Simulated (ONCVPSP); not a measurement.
**Pseudopotential generation for americium (Am): ONCV, PBE, scalar-relativistic.**

* Element: americium (Am)
* Generator: ONCVPSP 4.0.1
* Type: optimised norm-conserving Vanderbilt (ONCV)
* Functional: PBE
* Relativity: scalar-relativistic
* Frozen core: [Xe] 4f14 5d10
* Valence charge: 17
* Reference configuration: 5f7 6s2 6p6 7s2
* Partial waves: 6s+7s: rc 2.00 bohr, ncon 4, nbas 8, qcut 4.7 1/bohr, 2 projectors; 6p: rc 2.25 bohr, ncon 3, nbas 8, qcut 5.1 1/bohr, 2 projectors, debl 1.7 Ha; d scattering state at 0.03 Ha: rc 1.80 bohr, ncon 4, nbas 9, qcut 6.3 1/bohr, 1 projector; 5f: rc 1.85 bohr, ncon 5, nbas 10, qcut 8.1 1/bohr, 2 projectors, debl 3.5 Ha
* Local potential: polynomial inside 1.80 bohr (lpopt 1, dvloc0 1 Ha)
* Core correction: polynomial model core, fcfact 0.25

In the d channel the program set the typed energies aside and used 0.050 Ha.

All-electron outer shells of the reference configuration (PBE, scalar-relativistic, ld1.x):

```csv
shell,level (eV),outermost node (bohr),outermost maximum (bohr)
6s,-50.82,0.73,1.26
6p,-22.86,0.83,1.52
7s,-3.88,1.66,3.43
5f,-2.53,0.41,0.96
```

Calculated quality:

| Quantity | Value |
| --- | --- |
| Cutoffs needed | 32 Ha and 105 Ha (the cutoffs (Ha) at which the residual kinetic energy of the hardest occupied pseudo-wave falls to 1 and 0.1 mHa per electron) |
| Ghost test | no bound ghost flagged; GHOST(+) flagged for s at 207.0 eV |
| Configuration tests | 1 of 4 tests not solved or not reliable |
| rms error of d²Exc/dni dnj | 4.55 mHa without and 1.55 mHa with the model core |

Generation and tests took about 7.6 s on one core of a shared server CPU.
